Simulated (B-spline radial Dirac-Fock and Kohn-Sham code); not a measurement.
## Characteristic X-ray lines: Bk²²⁺

System: berkelium as Bk²²⁺ in the configuration [Xe] 4f14 5d7.

The computed values come from an atomic code on a B-spline grid: Dirac-Fock ΔSCF + Breit + QED. A line energy is the difference of two single-hole energies; the list is a selection of electric-dipole transitions between resolved j subshells. No correlation.

```
        line  energy (keV)  wavelength (Å)
 Kβ2' (K-N3)       130.314        0.095143
Kβ2'' (K-N2)       129.997        0.095375
  Kβ1 (K-M3)       126.569        0.097958
  Kβ3 (K-M2)       125.406        0.098866
  Kα1 (K-L3)       112.116         0.11059
  Kα2 (K-L2)       107.180         0.11568
 Lγ4 (L1-O3)        25.076         0.49442
 Lγ3 (L1-N3)        24.030         0.51596
 Lγ2 (L1-N2)        23.713         0.52284
 Lγ5 (L2-N1)        22.631         0.54785
 Lβ3 (L1-M3)        20.286         0.61119
 Lβ4 (L1-M2)        19.122         0.64839
 Lβ7 (L3-O1)        19.076         0.64994
 Lβ2 (L3-N5)        18.550         0.66837
  Lη (L2-M1)        17.820         0.69575
 Lβ6 (L3-N1)        17.695         0.70068
 Lα1 (L3-M5)        15.308         0.80991
  Lℓ (L3-M1)        12.884         0.96231
  Mγ (M3-N5)        4.0965          3.0266
 Mα1 (M5-N7)        3.6460          3.4006
 Mα2 (M5-N6)        3.6308          3.4148
 Mζ1 (M5-N3)        2.8894          4.2910
```
